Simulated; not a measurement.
C II, configuration [He] 2s2 2p1. Calculated with a radial shooting solver on a logarithmic mesh with Libxc functionals: Dirac Kohn-Sham, PBE, spin-unpolarised, spherical densities, finite nucleus; open shells fill j = l - 1/2 first; Fermi nuclear charge, rms radius 2.4702 fm.

Normalised radial functions P(r) = r R(r) (large component), r in bohr:

| r | 2s1/2 | 2p1/2 |
|---|---|---|
| 0.009287 | 0.0590 | 0.0006 |
| 0.01269 | 0.0789 | 0.0012 |
| 0.0172 | 0.1040 | 0.0021 |
| 0.02349 | 0.1367 | 0.0038 |
| 0.03209 | 0.1770 | 0.0070 |
| 0.04349 | 0.2233 | 0.0123 |
| 0.05942 | 0.2756 | 0.0219 |
| 0.08118 | 0.3268 | 0.0384 |
| 0.11 | 0.3646 | 0.0650 |
| 0.1503 | 0.3731 | 0.1087 |
| 0.2053 | 0.3268 | 0.1755 |
| 0.2783 | 0.2052 | 0.2686 |
| 0.3802 | -0.0105 | 0.3935 |
| 0.5194 | -0.3004 | 0.5384 |
| 0.7039 | -0.5955 | 0.6749 |
| 0.9616 | -0.8142 | 0.7702 |
| 1.314 | -0.8443 | 0.7641 |
| 1.78 | -0.6729 | 0.6371 |
| 2.432 | -0.3940 | 0.4235 |
| 3.323 | -0.1600 | 0.2128 |
| 4.504 | -0.0419 | 0.0754 |

2s1/2: eigenvalue -25.756 eV, 1 radial node at r = 0.375 bohr, <r> = 1.46 bohr, 90 % of the charge inside 2.30 bohr. 2p1/2: eigenvalue -17.010 eV, 0 radial nodes, <r> = 1.50 bohr, 90 % of the charge inside 2.52 bohr.

Timing: the calculation behind this took 0.04 s (wall time) on one thread (processor not recorded).
